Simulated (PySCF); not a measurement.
## Dipole response of Rn⁺ (radon, charge +1)

[Xe] 4f14 5d10 6s2 6p5, 2P determinant. All numbers are calculated (PySCF 2.14, a scalar-relativistic core potential, in aug-cc-pVQZ-PP with one added diffuse shell each of s, p, d, f, g type with ECP60MDF (8s8p6d4f3g, 117 functions)). Coupled (time-dependent) response in atomic units; α is the mean over directions.

```json
{"method": "PBE0", "mean α (bohr³)": "22.08", "α xx, yy, zz": "20.77, 22.74, 22.74", "C₆ (like pair)": "222.5", "S(−4)": "75.46"}
```

S(−4) is the Cauchy moment in α(ω) = α(0) + S(−4) ω² + …

Spin-orbit coupling is absent.

α(iu) at PBE0:

```json
{"u (hartree)": "0", "α(iu) (bohr³)": "22.08"}
{"u (hartree)": "0.0500", "α(iu) (bohr³)": "21.90"}
{"u (hartree)": "0.100", "α(iu) (bohr³)": "21.36"}
{"u (hartree)": "0.200", "α(iu) (bohr³)": "19.50"}
{"u (hartree)": "0.300", "α(iu) (bohr³)": "17.13"}
{"u (hartree)": "0.500", "α(iu) (bohr³)": "12.63"}
{"u (hartree)": "0.750", "α(iu) (bohr³)": "8.693"}
{"u (hartree)": "1.00", "α(iu) (bohr³)": "6.285"}
{"u (hartree)": "1.50", "α(iu) (bohr³)": "3.780"}
{"u (hartree)": "2.00", "α(iu) (bohr³)": "2.583"}
{"u (hartree)": "3.00", "α(iu) (bohr³)": "1.472"}
{"u (hartree)": "5.00", "α(iu) (bohr³)": "0.6761"}
```

A single London oscillator, α(iu) = α/(1 + u²/ω²), gives C₆ = (3/4) ω α². Matching the computed C₆ needs ω = 4 × 222.5 / (3 × 22.08²) = 0.609 hartree.

For an ion, C₆ is the dispersion term alone; charge-induced terms of lower order in 1/R come first.

The components differ because the open shell of this determinant is not spherical; for a pure term their mean is the scalar polarisability.

Energies and moments cover only the electrons outside the core potential. Spin-orbit coupling, absent here, splits the open shell strongly.
